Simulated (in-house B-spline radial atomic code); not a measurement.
Ionisation energies along the 75-electron series, configuration [Xe] 4f14 5d7, as differences of self-consistent energies. NIST's values go from ground level to ground level; the uncertainty of those that are theory runs from under 0.1 % in few-electron ions to several per cent in heavy many-electron ones. Computed with an all-electron radial atomic-structure program (B-spline basis): non-relativistic Hartree-Fock, average of the configuration, point nuclei.

This level leaves out relativity, spin-orbit splitting included, which matters for heavy ions.

| ion | configuration after | ionisation energy (eV) | IE/(q+1)² (eV) | -ε less Coulomb ΔSCF (eV) | tabulated value (eV) | tabulated kind | computed minus tabulated (eV) |
| --- | --- | --- | --- | --- | --- | --- | --- |
| At10+ | [Xe] 4f14 5d6 | 196.2 | 1.6216 | 0.93857 | 192.1 | tabulated theory | 4.1 |
| Rn11+ | [Xe] 4f14 5d6 | ? | ? | ? | ? | tabulated theory | ? |
| Fr12+ | [Xe] 4f14 5d6 | 251.2 | 1.4864 | 0.92504 | 245 | tabulated theory | 6.2 |
| Ra13+ | [Xe] 4f14 5d6 | 280.6 | 1.4314 | 0.92035 | 274 | tabulated theory | 6.6 |
| Ac14+ | [Xe] 4f14 5d6 | 311.1 | 1.3828 | 0.91669 | 305 | tabulated theory | 6.1 |
| Th15+ | [Xe] 4f14 5d6 | 342.9 | 1.3395 | 0.91386 | 336 | tabulated theory | 6.9 |
| Pa16+ | [Xe] 4f14 5d6 | 375.9 | 1.3006 | 0.91175 | 369 | tabulated theory | 6.9 |
| U17+ | [Xe] 4f14 5d6 | 410.0 | 1.2656 | 0.91022 | 402 | tabulated theory | 8.0 |
| Np18+ | [Xe] 4f14 5d6 | 445.4 | 1.2337 | 0.90918 | 438 | tabulated theory | 7.4 |
| Pu19+ | [Xe] 4f14 5d6 | 481.9 | 1.2047 | 0.90855 | 474 | tabulated theory | 7.9 |
| Am20+ | [Xe] 4f14 5d6 | 519.6 | 1.1782 | 0.90828 | 511 | tabulated theory | 8.6 |
| Cm21+ | [Xe] 4f14 5d6 | 558.4 | 1.1538 | 0.90831 | 550 | tabulated theory | 8.4 |
| Bk22+ | [Xe] 4f14 5d6 | ? | ? | ? | ? | tabulated theory | ? |
| Cf23+ | [Xe] 4f14 5d6 | 639.6 | 1.1104 | 0.9091 | 630 | tabulated theory | 9.6 |
| Es24+ | [Xe] 4f14 5d6 | 681.9 | 1.091 | 0.9098 | 672 | tabulated theory | 9.9 |
| Fm25+ | [Xe] 4f14 5d6 | ? | ? | ? | ? | tabulated theory | ? |
| Md26+ | [Xe] 4f14 5d6 | 769.9 | 1.0561 | 0.91164 | 760 | tabulated theory | 9.9 |
| No27+ | [Xe] 4f14 5d6 | 815.6 | 1.0403 | 0.91275 | 805 | tabulated theory | 10.6 |
| Lr28+ | [Xe] 4f14 5d6 | 862.5 | 1.0256 | 0.91397 | 852 | tabulated theory | 10.5 |
| Rf29+ | [Xe] 4f14 5d6 | 910.5 | 1.0116 | 0.91527 | 899 | tabulated theory | 11.5 |
| Db30+ | [Xe] 4f14 5d6 | 959.6 | 0.99854 | 0.91664 | 948 | tabulated theory | 11.6 |
| Sg31+ | [Xe] 4f14 5d6 | 1009.9 | 0.98618 | 0.91808 | 998 | tabulated theory | 11.9 |
| Bh32+ | [Xe] 4f14 5d6 | 1061.2 | 0.97449 | 0.91957 | 1049 | tabulated theory | 12.2 |

**Question.** Fill in the row of Rn11+.

**Answer.** ionisation energy (eV): 223.1; IE/(q+1)² (eV): 1.5492; -ε less Coulomb ΔSCF (eV): 0.93101; tabulated value (eV): 218; computed minus tabulated (eV): 5.1.

**Question.** Fill in the row of Bk22+.

**Answer.** ionisation energy (eV): 598.4; IE/(q+1)² (eV): 1.1312; -ε less Coulomb ΔSCF (eV): 0.9086; tabulated value (eV): 590; computed minus tabulated (eV): 8.4.

**Question.** Fill in the row of Fm25+.

**Answer.** ionisation energy (eV): 725.3; IE/(q+1)² (eV): 1.073; -ε less Coulomb ΔSCF (eV): 0.91065; tabulated value (eV): 716; computed minus tabulated (eV): 9.3.

Time and hardware: 46 timed runs behind this needed 0.07 to 0.32 s of wall time each (median 0.12 s), on one thread (processor not recorded).
